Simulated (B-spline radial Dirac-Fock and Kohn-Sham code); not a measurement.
## L-shell Coster-Kronig yields, U to Db

These are calculated numbers from a B-spline atomic structure program; the model is independent-particle rates on relativistic LDA orbitals of the hole state (multipoles up to L = 3, Coulomb Auger matrix elements, transition energies from Dirac-Fock). Free atoms; xraylib values, which scatter from element to element, in brackets. The last columns say whether the channel that ejects a 3d electron is energetically open in this model; such thresholds shift in solids.

| Z | element | f12 | f13 | f23 | L1-L3M4,5 | L2-L3M4,5 |
| --- | --- | --- | --- | --- | --- | --- |
| 92 | U | 0.051 (0.035) | 0.662 (0.620) | 0.138 (0.139) | open | open |
| 93 | Np | 0.051 (0.046) | 0.656 (0.660) | 0.134 (0.167) | open | open |
| 94 | Pu | 0.045 (0.046) | 0.652 (0.656) | 0.246 (0.139) | open | open |
| 95 | Am | 0.045 (0.047) | 0.645 (0.648) | 0.239 (0.135) | open | open |
| 96 | Cm | 0.045 (0.047) | 0.637 (0.639) | 0.232 (0.228) | open | open |
| 97 | Bk | 0.045 | 0.629 (0.631) | 0.225 (0.220) | open | open |
| 98 | Cf | 0.045 | 0.621 | 0.218 (0.212) | open | open |
| 99 | Es | 0.045 | 0.613 | 0.225 | open | open |
| 100 | Fm | 0.044 | 0.604 | 0.218 | open | open |
| 101 | Md | 0.044 | 0.595 | 0.211 | open | open |
| 102 | No | 0.044 | 0.585 | 0.203 | open | open |
| 103 | Lr | 0.043 | 0.584 | 0.196 | open | open |
| 104 | Rf | 0.043 | 0.574 | 0.189 | open | open |
| 105 | Db | 0.043 | 0.564 | 0.182 | open | open |
